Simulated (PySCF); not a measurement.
Vertical excitation energies

C5H7FSSi.
Numbering: `[CH:1]#[C:2]/[CH:3]=[C:4](\[SiH2:5][F:6])[S:7][CH3:8]` (hydrogens: H9 on C1; H10 on C3; H11, H12 on Si5; H13, H14, H15 on C8)

Method: PySCF 2.14.0, density-fitted response routines, TDDFT B3LYP/def2-SVPD, vertical, gas phase, core orbitals frozen in the response. The structure is a single GFN2-xTB conformer in the gas phase; no vibrational or solvent corrections. Torsions of this conformer, `[CH:1]#[C:2]/[CH:3]=[C:4](\[SiH2:5][F:6])[S:7][CH3:8]`: C3–C4–Si5–F6 -122°, C3–C4–S7–C8 162°.

| state | E (eV) | ν̃ (cm⁻¹) | f | \|μ\| (D) | main configurations (H = HOMO, L = LUMO) |
| --- | --- | --- | --- | --- | --- |
| S1 | 3.89 | 31370 | 0.229 | 3.94 | H→L (94%) |
| S2 | 4.82 | 38850 | 0.013 | 0.84 | H→L+1 (53%), H-1→L (40%) |
| S3 | 4.86 | 39240 | 0.012 | 0.81 | H-1→L (52%), H→L+1 (38%) |
| S4 | 5.39 | 43490 | 0.019 | 0.97 | H-2→L (62%), H→L+2 (22%) |
| S5 | 5.53 | 44630 | 0.032 | 1.24 | H→L+2 (52%), H→L+3 (33%) |
| S6 | 5.63 | 45440 | 0.100 | 2.16 | H→L+3 (56%), H→L+2 (18%), H-2→L (14%) |
| S7 | 5.83 | 46980 | 0.0073 | 0.58 | H-3→L (86%) |
| S8 | 5.84 | 47080 | 0.0094 | 0.65 | H→L+4 (78%) |

Triplets (Tamm–Dancoff): T1 2.59 eV, H→L (94%); T2 4.47 eV, H→L+1 (55%), H-1→L (28%); T3 4.63 eV, H-2→L (76%), H→L+1 (12%).

The lowest singlet lies at 3.89 eV (319 nm, ultraviolet) and is strong; its leading configuration is HOMO→LUMO (94%). The lowest level is also the most intense of those listed (f = 0.229). Löwdin shares by element: HOMO sulfur 42%, carbon 38% or more (atoms not listed hold the other 20%); LUMO carbon 59% or more, silicon 10% (atoms not listed hold the other 31%). Weighted by f, the mean energy of these states is 4.63 eV. Orbital energies (eV): HOMO-3 -8.70, HOMO-2 -8.06, HOMO-1 -7.92, HOMO -6.10, LUMO -1.85, LUMO+1 -0.26, LUMO+2 0.27. The oscillator strengths of these states sum to 0.421; summed over the whole spectrum of an exact calculation they would give the number of electrons, 76 (Thomas–Reiche–Kuhn). The window holds the lowest 8 singlets.

Time and hardware: the TDDFT B3LYP/def2-SVPD run behind this (15 atoms in its input) took 1.9 min of wall time on one thread of Intel Xeon at 2.5 GHz, with a peak memory of 1 GiB. The host was shared with other jobs.
